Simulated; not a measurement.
Results of a calculation; reference values are marked as such.
All-electron atom: the astatine ion At40+ in [Kr] 4d9 (the NIST ground configuration). Code: a radial shooting solver on a logarithmic mesh with Libxc functionals. Model: Dirac Kohn-Sham, relativistic LDA (MacDonald-Vosko exchange, VWN5 correlation), spin-unpolarised, spherical densities, finite nucleus; open shells fill j = l - 1/2 first; Fermi nuclear charge, rms radius 5.5391 fm.

Normalised radial functions P(r) = r R(r) (large component), r in bohr:

r            4s1/2
0.0005925   0.1708
0.0007532   0.2031
0.0009576   0.2404
0.001217    0.2827
0.001547    0.3299
0.001967    0.3811
0.002501    0.4344
0.003179    0.4866
0.004074    0.5336
0.005179    0.5642
0.006584    0.5687
0.00837     0.5330
0.01064     0.4411
0.01353     0.2787
0.0172      0.0404
0.02186    -0.2598
0.02779    -0.5749
0.03533    -0.8161
0.04491    -0.8610
0.05709    -0.5968
0.07258    -0.0063
0.09226     0.7339
0.1173      1.2333
0.1491      1.0599
0.1911      0.0542
0.2429     -1.2349
0.3088     -2.0137
0.3925     -1.8463
0.499      -1.0837
0.6344     -0.3993
0.8064     -0.0854
1.025      -0.0094

4s1/2: eigenvalue -2527.2 eV, 3 radial nodes at r = 0.0178, 0.0727, 0.193 bohr, <r> = 0.341 bohr, 90 % of the charge inside 0.484 bohr.

The calculation behind this took 0.07 s on one thread (processor not recorded).
